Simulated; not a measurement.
The structure below was handed to an optimiser as a first guess. Cl3Li3, start arrangement: planar ring, atoms in the order Li-Cl-Li-Cl-Li-Cl.

```xyz
6

Li     2.3162     0.0000     0.0000
Cl     1.1581     2.0059     0.0000
Li    -1.1581     2.0059     0.0000
Cl    -2.3162     0.0000     0.0000
Li    -1.1581    -2.0059     0.0000
Cl     1.1581    -2.0059     0.0000
```
Charge 0, spin multiplicity 1.

Task: Does this structure survive relaxation with PBE0-D3(BJ)/def2-TZVP, restricted, and what comes out?

Result: After 5 energy evaluations the energy has fallen by 12.4 kcal/mol and the network of the start is kept, and the end is planar, 6 bonds (3 Cl with 2 neighbours, 3 Li with 2 neighbours). The end point (D3h): minimum.

Final geometry:
```xyz
6

Li     1.9155     0.0000     0.0000
Cl     1.1799     2.0436     0.0000
Li    -0.9577     1.6586     0.0000
Cl    -2.3600     0.0000     0.0000
Li    -0.9577    -1.6586     0.0000
Cl     1.1799    -2.0436     0.0000
```

Bonds are judged by distance (1.2 times the sum of covalent radii, 1.32 for bridging hydrogen, 1.5 where pieces are held stiffly; atoms across a flat four-ring of two O, N, S or halogen bridges, and doubly bridged s-block atoms, are not joined).
